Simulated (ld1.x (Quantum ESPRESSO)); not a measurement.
## iron: ultrasoft pseudisation with PBE, scalar-relativistic reference atom.

```
Element                 : iron (Fe)
Generator               : ld1.x (Quantum ESPRESSO) 7.5
Type                    : ultrasoft
Functional              : PBE
Relativity              : scalar-relativistic
Frozen core             : [Ne]
Valence charge          : 16
Reference configuration : 3s2 3p6 3d6 4s2 4p0
Partial waves           : 3s (bound): rcut 1.10, rcutus 1.25 bohr; 4s (bound): rcut 1.10, rcutus 1.25 bohr; 3p (bound): rcut 1.20, rcutus 1.35 bohr; 4p (bound, empty): rcut 1.20, rcutus 1.35 bohr; 3d (bound): rcut 1.20, rcutus 1.60 bohr; 3d channel at 0.7 Ry: rcut 1.20, rcutus 1.60 bohr
Local potential         : all-electron potential smoothed inside 0.95 bohr (lloc = -1)
Core correction         : none
Augmentation charge     : built from norm-conserving waves at rcut, not smoothed further
```

All-electron outer shells of the reference configuration (PBE, scalar-relativistic, ld1.x):

| shell | level (eV) | outermost node (bohr) | outermost maximum (bohr) |
| --- | --- | --- | --- |
| 2s | -819.73 | 0.08 | 0.22 |
| 2p | -698.45 | – | 0.18 |
| 3s | -94.02 | 0.33 | 0.70 |
| 3p | -60.04 | 0.30 | 0.72 |
| 3d | -7.50 | – | 0.71 |
| 4s | -5.29 | 1.00 | 2.41 |
| 4p | -1.33 | 1.10 | 3.33 |

(1) Is the overlap operator S = 1 + Σ q|β⟩⟨β| positive definite (Bessel basis up to 400 Ry)?

Answers

(1) No: its lowest eigenvalue is -0.293, in the p channel, so the generalised eigenproblem breaks down once the basis is large enough.

Its largest configuration-test error is +1189 meV (3s2 3p6 3d6 4s1 4p0), which is poor. Test run stopped at test 2 of 7 (negative rho).

A Bessel basis up to 400 Ry misses an occupied level by 1.99 Ry, so cutoffs and ghosts were not judged. Its overlap operator is not positive definite in a basis up to 400 Ry (lowest eigenvalue p -0.29), so the file is unfit for use: the generalised eigenproblem breaks down once the basis is large enough, and its test numbers describe a broken file. The potential misses its own reference levels by up to 1.9 eV, so it is not fit for use.

The calculation behind this took 1.9 s of wall time on one thread (processor not recorded).
